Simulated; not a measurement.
Bh13+, configuration [Rn] 5f8 (the NIST ground configuration). All-electron calculation, Dirac Kohn-Sham, PBE, spin-unpolarised, spherical densities, point nucleus; open shells are shared between the two j in proportion to 2j + 1. Program: a radial shooting solver on a logarithmic mesh with Libxc functionals.

Normalised radial functions P(r) = r R(r) (large component), r in bohr:

| r | 5d3/2 | 6p1/2 | 5f7/2 |
|---|---|---|---|
| 0.0005426 | 0.0001 | 0.0241 | 0.0000 |
| 0.0007179 | 0.0001 | 0.0294 | 0.0000 |
| 0.0009576 | 0.0002 | 0.0362 | 0.0000 |
| 0.001267 | 0.0003 | 0.0446 | 0.0000 |
| 0.00169 | 0.0006 | 0.0558 | 0.0000 |
| 0.002236 | 0.0011 | 0.0697 | 0.0000 |
| 0.002982 | 0.0021 | 0.0882 | 0.0000 |
| 0.003946 | 0.0039 | 0.1113 | 0.0000 |
| 0.005263 | 0.0073 | 0.1409 | 0.0000 |
| 0.006963 | 0.0138 | 0.1755 | 0.0001 |
| 0.009287 | 0.0263 | 0.2148 | 0.0003 |
| 0.01229 | 0.0489 | 0.2503 | 0.0008 |
| 0.01639 | 0.0903 | 0.2709 | 0.0023 |
| 0.02169 | 0.1585 | 0.2545 | 0.0061 |
| 0.02892 | 0.2676 | 0.1740 | 0.0158 |
| 0.03827 | 0.4112 | 0.0190 | 0.0379 |
| 0.05104 | 0.5664 | -0.1924 | 0.0872 |
| 0.06753 | 0.6422 | -0.3514 | 0.1800 |
| 0.09007 | 0.5081 | -0.3113 | 0.3387 |
| 0.1192 | 0.0810 | 0.0013 | 0.5422 |
| 0.159 | -0.5367 | 0.4092 | 0.7196 |
| 0.2103 | -0.8862 | 0.4585 | 0.7043 |
| 0.2805 | -0.5184 | -0.0686 | 0.3402 |
| 0.3712 | 0.4676 | -0.6554 | -0.3228 |
| 0.495 | 1.3594 | -0.5077 | -1.0124 |
| 0.655 | 1.4392 | 0.3945 | -1.3024 |
| 0.8736 | 0.8762 | 1.1576 | -1.0908 |
| 1.156 | 0.3261 | 1.0928 | -0.6332 |
| 1.542 | 0.0648 | 0.5359 | -0.2346 |
| 2.04 | 0.0065 | 0.1403 | -0.0526 |
| 2.721 | 0.0002 | 0.0156 | -0.0054 |
| 3.6 | 0.0000 | 0.0007 | -0.0002 |

5d3/2: eigenvalue -463.98 eV, 2 radial nodes at r = 0.124, 0.329 bohr, <r> = 0.619 bohr, 90 % of the charge inside 0.889 bohr. 6p1/2: eigenvalue -282.03 eV, 4 radial nodes at r = 0.0393, 0.119, 0.273, 0.587 bohr, <r> = 1.02 bohr, 90 % of the charge inside 1.42 bohr. 5f7/2: eigenvalue -270.18 eV, 1 radial node at r = 0.327 bohr, <r> = 0.747 bohr, 90 % of the charge inside 1.11 bohr.

Cost: the run behind this needed 0.24 s (wall time) on one thread (processor not recorded).
